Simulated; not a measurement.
Program: an electronic-structure code.

input.yaml

```yaml
accuracy: low
crystal:
  lattice:
    - [5.048742, 0.0, 0.0]
    - [0.0, 5.048742, 0.0]
    - [0.0, 0.0, 19.1647]
  atoms:
    - { symbol: H, position: [0.4277868, 0.0, 0.0521793] }
    - { symbol: H, position: [0.0722132, 0.0, 0.0521793] }
    - { symbol: H, position: [0.9277868, 0.0, 0.0521793] }
    - { symbol: H, position: [0.5722132, 0.0, 0.0521793] }
    - { symbol: H, position: [0.4277868, 0.5, 0.0521793] }
    - { symbol: H, position: [0.0722132, 0.5, 0.0521793] }
    - { symbol: H, position: [0.9277868, 0.5, 0.0521793] }
    - { symbol: H, position: [0.5722132, 0.5, 0.0521793] }
    - { symbol: C, position: [0.25, 0.0, 0.0852974] }
    - { symbol: C, position: [0.75, 0.0, 0.0852974] }
    - { symbol: C, position: [0.25, 0.5, 0.0852974] }
    - { symbol: C, position: [0.75, 0.5, 0.0852974] }
    - { symbol: C, position: [0.25, 0.25, 0.1318674] }
    - { symbol: C, position: [0.75, 0.25, 0.1318674] }
    - { symbol: C, position: [0.25, 0.75, 0.1318674] }
    - { symbol: C, position: [0.75, 0.75, 0.1318674] }
    - { symbol: C, position: [0.0, 0.25, 0.1784374] }
    - { symbol: C, position: [0.5, 0.25, 0.1784374] }
    - { symbol: C, position: [0.0, 0.75, 0.1784374] }
    - { symbol: C, position: [0.5, 0.75, 0.1784374] }
    - { symbol: C, position: [0.0, 0.0, 0.2250074] }
    - { symbol: C, position: [0.5, 0.0, 0.2250074] }
    - { symbol: C, position: [0.0, 0.5, 0.2250074] }
    - { symbol: C, position: [0.5, 0.5, 0.2250074] }
    - { symbol: C, position: [0.25, 0.0969069, 0.2694903] }
    - { symbol: C, position: [0.75, 0.0969069, 0.2694903] }
    - { symbol: C, position: [0.25, 0.4030931, 0.2507057] }
    - { symbol: C, position: [0.75, 0.4030931, 0.2507057] }
    - { symbol: B, position: [0.7473985, 0.7370816, 0.4145332] }
    - { symbol: H, position: [0.5428445, 0.619978, 0.4238472] }
    - { symbol: H, position: [0.9510871, 0.6184896, 0.4238472] }
    - { symbol: H, position: [0.7482638, 0.9727771, 0.4238472] }
basis:
  ecutwfc: 420.0
kpoints:
  mp_grid: { grid: [2, 2, 1] }
hamiltonian:
  xc: pbe
  pseudopotentials: { kind: paw, paw: { folder: soft_1 } }
scf:
  occupations: { method: fermi_dirac, width: 0.02 }
  lower_state_search: "off"
  max_iter: 5
md:
  timestep: 0.5
  n_steps: 25
  ensemble: nve
  initial_velocities: zero
  seed: 919503
  initial_site_velocities:
    - { site: 28, velocity: [0.053681, 0.0, -0.063975] }
    - { site: 29, velocity: [0.053681, 0.0, -0.063975] }
    - { site: 30, velocity: [0.053681, 0.0, -0.063975] }
    - { site: 31, velocity: [0.053681, 0.0, -0.063975] }
  constraints: [{ sites: [0, 1, 2, 3, 4, 5, 6, 7, 8, 9, 10, 11, 12, 13, 14, 15] }]
```

Launched with:

```bash
$ dft run input.yaml --threads 1 --pin off --max-ram 3072MiB --backend cpu --events-out ev --progress --plain --runs-dir out
```

Problem. What does the program answer?

Solution. The run did not converge.

```
[...]
Error: did not converge after 5 iterations: dr2 = 1.27e-2 (threshold 3.20e-8), under the density mixer `msr1`, which `scf.mixing.algorithm: auto` chose by the deck's other keys (type `scf.mixing.algorithm: msr1` to keep it); raise `scf.max_iter`, which need not help a stalled SCF, or adjust the mixing (`scf.mixing`) or, under a smearing, its width (`scf.occupations.width`, in either direction: another width is another result); this run sums exchange and correlation on more points than the dense …
```

The PBE dynamics run behind this (32 atoms in its input) lasted 7.2 s of wall time on one thread of Arm Neoverse V1, with a peak memory of 0.61 GiB. The host was shared, so the time is rough. The program was a development build.
